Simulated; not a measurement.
Stepwise reaction of `C[O][Ga]([SH])[SH]` with methanol, as a gas-phase model of exchange steps in deposition or etching. ΔE in kJ/mol.

Calculated with an electronic-structure code (gas phase, PBE0-D4/def2-TZVP geometries, no zero-point term in ΔE). CCSD(T)/CBS adds triple-zeta CCSD(T) − MP2 to the extrapolated MP2 energy (def2 sets, frozen cores). This one scheme is used for every species. Functionals use def2-TZVPP. B3LYP here is the variant with VWN-RPA as its local correlation; programs differ in this. For Ga outer-core shells are correlated without core-valence functions, which leaves a few kJ/mol of doubt a bond. Scalar relativity is left out up to krypton. One conformer a species, not always the lowest.

```
step                                                   reaction  PBE-D4  B3LYP-D4  ωB97M-V  CCSD(T)/CBS
   2  `C[O][Ga]([SH])[O]C` + CH₃OH → `C[O][Ga]([O]C)[O]C` + H₂S    48.3      40.9     43.0         41.8
```

Problem. Give the row of step 1, `C[O][Ga]([SH])[SH]` + CH₃OH → `C[O][Ga]([SH])[O]C` + H₂S. (Best estimate.)

Solution. The program gave:
```tsv
step	reaction	PBE-D4	B3LYP-D4	ωB97M-V	CCSD(T)/CBS
1	`C[O][Ga]([SH])[SH]` + CH₃OH → `C[O][Ga]([SH])[O]C` + H₂S	44.0	37.5	39.1	38.4
```

Problem. By hand: ΔE of the 2 steps together at CCSD(T)/CBS.

Solution. (38.4) + (41.8) = 80.2 kJ/mol, or 40.1 kJ/mol a step.

In ΔE the steps differ by no more than 3.4 kJ/mol. All are uphill at CCSD(T)/CBS. PBE-D4 differs from CCSD(T)/CBS by 5.6 to 6.5 kJ/mol a step. Isolated molecules leave out the surface, adducts and barriers. Largest T1 diagnostic: 0.014.

Wall times of runs on species here (3 to 16 atoms): B3LYP-D4/def2-TZVPP single point (5 runs), 0.25 to 10 s each on 2 threads, plus one NVIDIA H100 GPU for 2 of the runs; PBE0-D4/def2-TZVP vibrational analysis (3 runs), 2.9 s to 2.2 min each on 2 threads, plus one NVIDIA H100 GPU for one of the runs. The processor was AMD EPYC 7R13 (where recorded). Some hosts and some GPUs were shared, so the times are rough. The program was a development build.
